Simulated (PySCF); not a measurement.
C₃H₆F₂Si, SMILES C/C(F)=C/[SiH2]F. Heavy atoms are numbered as in [CH3:1]/[C:2]([F:3])=[CH:4]/[SiH2:5][F:6]. Hydrogens are named by the atom that carries them.

Coordinates come from a PBE0-D3(BJ)/def2-SVP optimisation. The structure was generated by enumeration; whether it is a known compound was not checked. One conformer was computed; it need not be the lowest.

All values below come from ωB97X/def2-TZVP run with PySCF.

Atomic charges (e), one atom of each kind:

```
atom        Löwdin  meta-Löwdin    IAO
----------  ------  -----------  -----
C1 (CH3)     -0.26        -0.35  -0.44
C2           -0.33         0.35   0.35
F3            0.19        -0.28  -0.28
C4 (CH)      -0.29        -0.48  -0.57
Si5 (SiH2)    0.24         0.98   1.15
F6           -0.03        -0.52  -0.55
H on C1       0.14         0.13   0.16
H on C4       0.15         0.14   0.17
H on Si5     -0.04        -0.12  -0.16
```

Computed Mayer and Wiberg (Löwdin basis) orders of the bonds:
```tsv
bond	Mayer	Wiberg
C1–C2	0.96	1.29
C2–F3	1.00	1.68
C2–C4	1.82	2.00
C4–Si5	0.97	1.12
Si5–F6	1.05	1.67
```
